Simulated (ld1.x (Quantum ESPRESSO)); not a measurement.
## Pseudopotential generation for bismuth (Bi): RRKJ, PBE, scalar-relativistic.

ld1.x (Quantum ESPRESSO) 7.5 was run on this input:

```
&input
   title='Bi', zed=83., rel=1, dft='PBE', iswitch=3,
   config='[Xe] 4f14 5d10 6s1.75 6p3.25',
   nld=3, rlderiv=1.50, eminld=-14.0, emaxld=5.0, deld=0.04
 /
 &inputp
   pseudotype=2, tm=.false., lloc=2,
   nlcc=.false.,
   file_pseudopw='Bi.UPF', file_wfcaegen='ae.wfc', file_wfcncgen='nc.wfc', file_beta='beta', file_chi='chi'
 /
3
5S  1  0   2.00   0.00  0.95  0.95  0.0
5P  2  1   6.00   0.00  1.30  1.30  0.0
5D  3  2  10.00   0.00  1.35  1.35  0.0
 &test
   configts(1)='5s2 5p6 5d10 6s1.75 6p3.25'
 /
```

Command:

```bash
ld1.x < Bi.in > Bi.out
```

The program printed (shortened: banner, matrices, multipoles, cross overlaps and the repeated all-electron block are left out):

```
[... start of the log left out ...]

     normalization and overlap integrals

     s(1S/1S) =  1.000000  <r> =   0.0158  <r2> =    0.0003  r(max) =   0.0096
     s(2S/2S) =  1.000000  <r> =   0.0665  <r2> =    0.0052  r(max) =   0.0561
     s(2P/2P) =  1.000000  <r> =   0.0605  <r2> =    0.0045  r(max) =   0.0471
     s(3S/3S) =  1.000000  <r> =   0.1716  <r2> =    0.0337  r(max) =   0.1582
     s(3P/3P) =  1.000000  <r> =   0.1737  <r2> =    0.0350  r(max) =   0.1582
     s(4S/4S) =  1.000000  <r> =   0.3770  <r2> =    0.1603  r(max) =   0.3565
     s(4P/4P) =  1.000000  <r> =   0.4026  <r2> =    0.1841  r(max) =   0.3748
     s(3D/3D) =  1.000000  <r> =   0.1575  <r2> =    0.0290  r(max) =   0.1295
     s(5S/5S) =  1.000000  <r> =   0.8308  <r2> =    0.7730  r(max) =   0.7739
     s(5P/5P) =  1.000000  <r> =   0.9480  <r2> =    1.0127  r(max) =   0.8553
     s(4D/4D) =  1.000000  <r> =   0.4225  <r2> =    0.2059  r(max) =   0.3795
     s(4F/4F) =  1.000000  <r> =   0.4410  <r2> =    0.2321  r(max) =   0.3434
     s(5D/5D) =  1.000000  <r> =   1.2332  <r2> =    1.7612  r(max) =   1.0316
     s(6S/6S) =  1.000000  <r> =   2.1657  <r2> =    5.3117  r(max) =   1.8564
     s(6P/6P) =  1.000000  <r> =   3.0337  <r2> =   10.6723  r(max) =   2.4441

     ------------------------ End of All-electron run ------------------------

     --------------------- Generating NC pseudopotential ---------------------

      Generating local pot.: lloc=2, matching radius rcloc =   1.3500
     Message from routine compute phi:
     negative determinant

      ld=  -1.527588 f2ae -3.290377 faenor  0.705358
           0        1284        1283   100.09896956411470

 %%%%%%%%%%%%%%%%%%%%%%%%%%%%%%%%%%%%%%%%%%%%%%%%%%%%%%%%%%%%%%%%%%%%%%%%%%%%%%
     Error in routine compute_chi (1):
     n is too large
 %%%%%%%%%%%%%%%%%%%%%%%%%%%%%%%%%%%%%%%%%%%%%%%%%%%%%%%%%%%%%%%%%%%%%%%%%%%%%%

     stopping ...
```

The run stopped because the Bessel-function wave could not be built (negative determinant in compute_phi), and the routine for χ then failed on it.

The run took about 0.11 s on one core of a shared server CPU.
